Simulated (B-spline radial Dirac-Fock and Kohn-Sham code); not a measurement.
Conversion-electron coefficients: Ds, 1240 keV

Z = 110 (darmstadtium), transition energy 1240 keV. Level of theory: a Dirac-Hartree-Slater potential of the neutral atom with a Latter tail (no hole, which puts coefficients of high multipoles low close above an edge), finite nucleus with surface currents; a B-spline atomic structure program. Subshells that would emit electrons below 1 keV are left out, and so is internal pair formation.

| subshell | electron energy (keV) | E1 | M1 | M2 | M4 | M5 |
| --- | --- | --- | --- | --- | --- | --- |
| K | 1057.17 | 0.00422 | 0.0772 | 0.150 | 0.294 | 0.405 |
| L1 | 1203.08 | 0.000710 | 0.0160 | 0.0362 | 0.100 | 0.166 |
| L2 | 1203.99 | 0.000146 | 0.00341 | 0.00849 | 0.0357 | 0.0696 |
| L3 | 1213.86 | 3.03e-05 | 3.12e-05 | 0.000303 | 0.00873 | 0.0281 |
| M1 | 1230.13 | 0.000172 | 0.00392 | 0.00917 | 0.0270 | 0.0463 |
| M2 | 1230.59 | 3.97e-05 | 0.000949 | 0.00242 | 0.0106 | 0.0210 |
| M3 | 1232.97 | 9.00e-06 | 9.38e-06 | 9.55e-05 | 0.00292 | 0.00962 |
| M4 | 1233.71 | 1.04e-07 | 1.25e-07 | 1.89e-06 | 7.64e-05 | 0.000293 |
| M5 | 1234.13 | 1.57e-07 | 1.37e-07 | 2.51e-07 | 9.47e-06 | 6.48e-05 |
| N1 | 1237.20 | 4.92e-05 | 0.00115 | 0.00270 | 0.00808 | 0.0140 |
| N2 | 1237.43 | 1.16e-05 | 0.000279 | 0.000714 | 0.00315 | 0.00631 |
| N3 | 1238.11 | 2.69e-06 | 2.81e-06 | 2.90e-05 | 0.000899 | 0.00298 |
| N4 | 1238.46 | 3.69e-08 | 4.43e-08 | 6.77e-07 | 2.76e-05 | 0.000107 |
| N5 | 1238.58 | 5.54e-08 | 4.82e-08 | 8.84e-08 | 3.45e-06 | 2.38e-05 |
| N6 | 1239.05 | 7.87e-11 | 6.43e-11 | 1.77e-10 | 1.26e-08 | 1.00e-07 |
| N7 | 1239.08 | 2.24e-10 | 2.02e-10 | 3.09e-10 | 1.28e-09 | 9.32e-09 |
| total |  | 0.00541 | 0.104 | 0.212 | 0.495 | 0.778 |

Question: For a pure M4 transition, what fraction of decays emits a photon?

Answer: 1/(1 + α) = 0.669 with the total α = 0.495; the total includes the outer subshells that are not listed, and pair formation is not counted.

Values without a named source are computed, but for edge energies of neutral atoms, which are taken from tables.
